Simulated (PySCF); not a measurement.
Fill in the blanks.

Species: CH9NOSi2.
Atom-mapped SMILES: `[CH3:1][N:2]([SiH3:3])[SiH2:4][OH:5]` (hydrogens: H6, H7, H8 on C1; H9, H10, H11 on Si3; H12, H13 on Si4; H14 on O5)

Conformer (atom-mapped SMILES and torsion angles): `[CH3:1][N:2]([SiH3:3])[SiH2:4][OH:5]`: C1–N2–Si4–O5 -93°, H–O5–Si4–N2 67°.

```tsv
property	level	value
point group	PBE0-D3(BJ)/def2-SVP	C1
rotational constants A, B, C	PBE0-D3(BJ)/def2-SVP	4.459, 1.946, 1.592 GHz
dipole moment	wB97X-D/def2-SVPD	2.09 D
HOMO energy	wB97X-D/def2-SVPD	-9.07 eV
LUMO energy	wB97X-D/def2-SVPD	?
lowest singlet excitation	TDDFT wB97X-D/def2-SVPD	6.45 eV (192 nm, f = 0.005)
strongest line among the 10 lowest singlet transitions	TDDFT wB97X-D/def2-SVPD	S2 at 7.17 eV (173 nm, f = 0.068)
lowest triplet excitation (Tamm–Dancoff)	TDA wB97X-D/def2-SVPD	?
static isotropic polarisability	wB97X-D/def2-SVPD	?
vertical ionisation energy	ΔSCF wB97X-D/def2-SVPD	9.16 eV
electronic spatial extent ⟨r²⟩ about the centre of nuclear charge	wB97X-D/def2-SVPD	832 bohr²
13C chemical shifts (computed TMS as zero) by class	GIAO PBE/pcSseg-2	39.1 (C1) ppm
1H chemical shifts (computed TMS as zero) by class	GIAO PBE/pcSseg-2	5.13 (H12/H13), 4.92 (H9/H10/H11), 2.92 (H6/H7/H8), 1.36 (H14) ppm
isotropic shieldings of nuclei other than C and H, by class	GIAO PBE/pcSseg-2	210 (N2), 253 (O5), 340 (Si4), 373 (Si3) ppm
core binding energies	ΔSCF SCAN, pcX-2 on the ionised atom, pcseg-1 elsewhere, spin-free X2C, 2p3/2 from a spin–orbit splitting computed afterwards within the 2p shell	Si2p3/2 107.0 (Si3), Si2p3/2 107.3 (Si4), C1s 291.8 (C1), N1s 404.1 (N2), O1s 538.4 (O5), Si1s 1846.8 (Si3), Si1s 1847.3 (Si4) eV
```

The electronic properties come from PySCF, for the isolated species, density fitting. Isolated species at its PBE0-D3(BJ)/def2-SVP geometry (one conformer only). NMR classes are plain means over equivalent atoms (diastereotopic ones count apart unless rotation or inversion swaps them), as if these changed places fast; in this geometry the members of some classes differ.

Q: The LUMO energy?

A: 1.75 eV.

Q: What is the static isotropic polarisability?

A: 77.2 au.

Q: The lowest triplet excitation (Tamm–Dancoff)?

A: 6.22 eV.

The rotational constants make it an asymmetric top with κ = (2B − A − C)/(A − C) = -0.75, nearer the prolate limit (−1). The ΔSCF ionisation energy exceeds −ε(HOMO) by 0.09 eV with wB97X-D. No computed singlet falls in the visible range (750 to 380 nm, 1.65 to 3.26 eV); S1 lies 3.19 eV above its blue end. The vertical singlet–triplet gap S1 − T1 is 0.23 eV (TDDFT singlet less Tamm–Dancoff triplet; S1: HOMO→LUMO, weight 0.71; T1: HOMO→LUMO, weight 0.66). With B = h/(8π²I), that is 505.379 GHz u Å² over I, the principal moments of inertia are 113.3, 259.7 and 317.4 u Å² (most abundant isotopes); the inertial defect Ic − Ia − Ib is -55.6 u Å² (zero for a rigid planar frame, negative otherwise). The largest Löwdin shares of the HOMO are 0.54 on N2, 0.10 on C1, 0.09 on Si3 and 0.05 on Si4.

Run times: 4 timed runs behind this (inputs of 14 atoms) took 36 to 95 s of wall time each, on one thread of Arm Neoverse V2. Of these: TDDFT wB97X-D/def2-SVPD, 37 s; PBE/pcSseg-2 NMR shielding, 49 s; PBE0-D3(BJ)/def2-SVP geometry optimisation, 95 s. This isn't a like-for-like benchmark. The hosts were shared, so the times are rough.
